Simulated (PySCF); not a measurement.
H₄P₂, triplet, at a GFN2-xTB geometry (a higher spin typed on purpose: for a closed-shell molecule this is an excited state); M062X/6-31G*, COSMO(2-propanol) (PySCF).

PySCF was given this input:
```python
from pyscf import gto, scf, dft, solvent

mol = gto.M(
    atom='''
P    -1.22689054   -0.33573827    0.28086895
P     1.15870015    0.25036940   -0.28718920
H    -1.40351579    0.96023379    0.76749294
H    -1.63386307    0.04495382   -0.99511706
H     1.55387270   -0.31117947    0.91951583
H     2.50636199    0.58652497   -0.59708781
''',
    basis='6-31g*',
    spin=2,
    verbose=3,
)

mf = dft.UKS(mol)
mf.xc = 'm062x'
mf = mf.PCM()
mf.with_solvent.method = 'COSMO'
mf.with_solvent.eps = 19.264
mf.kernel()
mf.analyze()
```

It wrote (shortened):

```
WARN: PCM is an experimental feature. It is still in testing.
Features and APIs may be changed in the future.

converged SCF energy = -684.890722121914  <S^2> = 2.0090026  2S+1 = 3.0059958
**** MO energy ****
                             alpha | beta                alpha | beta
MO #1   energy= -78.0454170066963  | -78.0376103746081  occ= 1 | 1
MO #2   energy= -78.0119827861953  | -78.0066846933226  occ= 1 | 1
MO #3   energy= -6.86830279994897  | -6.86417618053774  occ= 1 | 1
MO #4   energy= -6.83831410134893  | -6.8363559040201   occ= 1 | 1
MO #5   energy= -4.9877860836768   | -4.9767685422752   occ= 1 | 1
MO #6   energy= -4.97890879862127  | -4.97411673670942  occ= 1 | 1
MO #7   energy= -4.97814209550836  | -4.9688671438284   occ= 1 | 1
MO #8   energy= -4.95607399018437  | -4.94792399170156  occ= 1 | 1
MO #9   energy= -4.94985965602694  | -4.94627917810694  occ= 1 | 1
MO #10  energy= -4.94812232362494  | -4.94142973390263  occ= 1 | 1
MO #11  energy= -0.75055039367566  | -0.713747821787564 occ= 1 | 1
MO #12  energy= -0.691700111339537 | -0.656250739185858 occ= 1 | 1
MO #13  energy= -0.464417790876932 | -0.44351843190357  occ= 1 | 1
MO #14  energy= -0.441354779163102 | -0.42821793595701  occ= 1 | 1
MO #15  energy= -0.403280442014646 | -0.366524900258828 occ= 1 | 1
MO #16  energy= -0.353629390473807 | -0.328814705583133 occ= 1 | 1
MO #17  energy= -0.293181525230592 | -0.0804051153750818 occ= 1 | 0
MO #18  energy= -0.227261820058386 | -0.0558743567949167 occ= 1 | 0
MO #19  energy= 0.0723085201810263 | 0.0789952075801355 occ= 0 | 0
MO #20  energy= 0.0880050332416789 | 0.0991777881033458 occ= 0 | 0
MO #21  energy= 0.144210185722336  | 0.15609378863414   occ= 0 | 0
MO #22  energy= 0.168209107039206  | 0.188232644263733  occ= 0 | 0
MO #23  energy= 0.275817591762934  | 0.259781414798823  occ= 0 | 0
MO #24  energy= 0.318615276651028  | 0.322085946575459  occ= 0 | 0
MO #25  energy= 0.321660500358061  | 0.329453248153125  occ= 0 | 0
MO #26  energy= 0.327685905104622  | 0.333147768024638  occ= 0 | 0

To work with the spin densities directly, `use mulliken_meta_spin()` only printing them here.

 ** Mulliken spin pop alpha/beta on meta-lowdin orthogonal AOs **
 ** Mulliken Spin Density (per atom)  **
spin density of  0 P =      0.73133
spin density of  1 P =      1.19449
spin density of  2 H =     -0.00415
spin density of  3 H =     -0.01847
spin density of  4 H =     -0.03167
spin density of  5 H =      0.12847
 ** Mulliken pop alpha/beta on meta-lowdin orthogonal AOs **
 ** Mulliken atomic charges   ( Nelec_alpha | Nelec_beta ) **
charge of  0P =     -0.10948  (     7.92040      7.18907 )
charge of  1P =      0.07766  (     8.05841      6.86392 )
charge of  2H =      0.01846  (     0.48870      0.49285 )
charge of  3H =      0.01249  (     0.48452      0.50299 )
charge of  4H =      0.01447  (     0.47693      0.50860 )
charge of  5H =     -0.01361  (     0.57104      0.44257 )
Dipole moment(X, Y, Z, Debye):  1.42374,  1.01712, -0.21771
```
